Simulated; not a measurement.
Cost and result up the ladder for trans-NiMe2(CO)2 (C₄H₆NiO₂) (13 atoms). Total charge 0; singlet. Geometry: PBE-D4/def2-SVP.

```xyz
13

C    -0.1054   -1.8978    0.6634
C     1.5514   -0.3461   -0.7645
C     0.0905    1.8821   -0.6795
C    -1.5292    0.3620    0.7961
Ni   -0.0009   -0.0068    0.0004
O     2.5708   -0.5546   -1.2632
O    -2.5265    0.6122    1.3200
H     0.8948   -2.3330    0.8541
H    -0.5964   -2.4783   -0.1473
H    -0.7106   -1.9963    1.5850
H     0.6166    2.4742    0.0997
H    -0.9138    2.3208   -0.8377
H     0.6587    1.9616   -1.6266
```

The program on 4 threads of AMD EPYC 7B13 on a shared host. Times are rough, and most runs start from the orbitals of an earlier one. No level here is sound enough to serve as a yardstick. Binding counts from free atoms at the same level (C triplet, Ni triplet, O triplet, H doublet; other spins of the atoms weren't run), without zero-point energy or a counterpoise term.

Correlated methods freeze 11 core orbitals; core or outer-core shells of Ni are correlated, in sets that lack core-valence functions. The rows differ in basis, and correlated rows in double-zeta sets carry the largest basis error. No other spin state of charge 0 was run. Another isomer (singlet) lies 0.02 eV lower at PBE0-D4/def2-TZVP; other spin states weren't run for this one.

Run but left out: BHLYP-D4/def2-TZVP (restricted singlet, unstable in another Hartree–Fock run and untested here); HF/def2-TZVP, MP2/def2-TZVP (restricted singlet, unstable towards broken spin symmetry).

Correlated methods converge slowly with the basis, most of all in double-zeta sets.

```csv
level,functions,binding energy per atom (eV),remarks
PBE0-D4/def2-TZVP,267,4.27,restricted SCF unstable in HF
PBE-D4/def2-TZVP (with forces),267,4.51,restricted SCF unstable in HF
PBE-D4/def2-SVP,145,4.61,restricted SCF unstable in HF
PBE0-D4/def2-SVP,145,4.35,restricted SCF unstable in HF
CCSD(T)/def2-SVP,145,4.11,restricted SCF unstable in HF
r2SCAN0-D4/def2-TZVP,267,4.16,restricted SCF unstable in HF
r2SCAN-D4/def2-TZVP,267,4.37,restricted SCF unstable in HF
```

**Question.** Estimate how long each takes.

**Answer.** PBE-D4/def2-SVP 1.6 s; PBE0-D4/def2-SVP 2.3 s; PBE-D4/def2-TZVP (with forces) 3.4 s; PBE0-D4/def2-TZVP 5.5 s; r2SCAN-D4/def2-TZVP 5.5 s; r2SCAN0-D4/def2-TZVP 7 s; CCSD(T)/def2-SVP 45 s. On shared hardware such times vary by a factor of up to 3.
